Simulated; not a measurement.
# A geometry optimisation of C4H8BCl with r2SCAN-D4/def2-SVP

The starting geometry of this gas-phase singlet was optimised with GFN2-xTB.

```xyz
14

C    -0.9937   -0.0587    1.2848
C    -2.1419    0.9708    1.1903
C    -1.1845    2.0739    1.6766
C    -0.0749    1.0375    1.8205
B    -0.1554   -0.3994   -0.0606
Cl    1.1641    1.1205    0.5159
H     0.5091   -1.3707   -0.0432
H    -0.5925   -0.0577   -1.0981
H    -1.1956   -0.8852    1.9643
H    -2.5372    1.1185    0.1881
H    -2.9695    0.7822    1.8713
H    -1.4623    2.5366    2.6230
H    -0.9804    2.8596    0.9519
H     0.4426    0.9585    2.7749
```

Task: Where would you expect an optimisation with r2SCAN-D4/def2-SVP to take it?

Result: A bond breaks, leaving `B[C@@H]1CC[C@@H]1Cl`. Contacts that open: B5–Cl6 (2.09 → 2.82 Å).

The energy falls by 0.37 eV over 18 steps:

```json
{"step": "1", "E − E(last) (eV)": "0.366"}
{"step": "3", "E − E(last) (eV)": "0.111"}
{"step": "5", "E − E(last) (eV)": "0.061"}
{"step": "7", "E − E(last) (eV)": "0.048"}
{"step": "9", "E − E(last) (eV)": "0.042"}
{"step": "10", "E − E(last) (eV)": "0.035"}
{"step": "12", "E − E(last) (eV)": "0.011"}
{"step": "14", "E − E(last) (eV)": "0.001"}
{"step": "16", "E − E(last) (eV)": "0.000"}
{"step": "18", "E − E(last) (eV)": "0.000"}
```

Final geometry (Å):

```xyz
14

C    -0.9541   -0.1080    1.2604
C    -2.1530    0.8863    1.3256
C    -1.1499    2.0580    1.4575
C    -0.0986    1.0255    1.8746
B    -0.3378   -0.3736   -0.1663
Cl    1.5776    1.2153    1.1689
H     0.3374   -1.3519   -0.3739
H    -0.5711    0.3868   -1.0779
H    -1.0195   -1.0168    1.8808
H    -2.8327    0.9097    0.4595
H    -2.7499    0.7490    2.2407
H    -1.3668    2.8688    2.1695
H    -0.9017    2.4945    0.4792
H     0.0479    0.9429    2.9614
```

The end wasn't checked by frequencies. Run with an electronic-structure code, 67 s on 2 threads of Intel(R) Xeon(R) Platinum 8259CL CPU @ 2.50GHz (Skylake/Cascade Lake), with other jobs on the host.
